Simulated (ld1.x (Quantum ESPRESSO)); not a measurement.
## Sm (Z = 62): ultrasoft pseudisation with PBE, scalar-relativistic reference atom.

ld1.x (Quantum ESPRESSO) 7.5 input, shortened:

```
&input
   title='Sm', zed=62., rel=1, dft='PBE', iswitch=3,
   config='[Xe] 4f6 5d0 6s1.5 6p0'
 /
 &inputp
   pseudotype=3, tm=.true., lloc=-2, rcloc=1.70,
   nlcc=.false.
 /
6
5S  1  0   2.00   0.00  1.80  2.10  0.0
6S  2  0   1.50   0.00  1.80  2.10  0.0
5P  2  1   6.00   0.00  3.15  3.30  0.0
6P  3  1   0.00   0.00  3.15  3.30  0.0
5D  3  2   0.00   0.00  3.50  4.05  0.0
5D  3  2   0.00   0.30  3.50  4.05  0.0
 &test
   configts(1)='5s2 5p6 5d0 6s1.5 6p0'
 /
```

All-electron outer shells of the reference configuration (PBE, scalar-relativistic, ld1.x):

```tsv
shell	level (eV)	outermost node (bohr)	outermost maximum (bohr)
5s	-46.20	0.69	1.27
5p	-26.16	0.73	1.43
6s	-5.92	1.70	3.57
4f	-5.37	–	0.61
5d	-4.31	0.84	2.14
6p	-3.17	2.04	4.64
```

Q: Is a potential produced?

A: No. ld1.x (Quantum ESPRESSO) 7.5 stopped with "run_pseudo: Errors in PS-KS equation": the pseudo-atom solver did not find the valence states with the expected number of nodes, which is the usual sign of a ghost state. Before that it printed "Warning: n=2, l=1 expected 0 nodes, found 2".

Time and hardware: the run behind this lasted 0.97 s of wall time on one thread (processor not recorded).
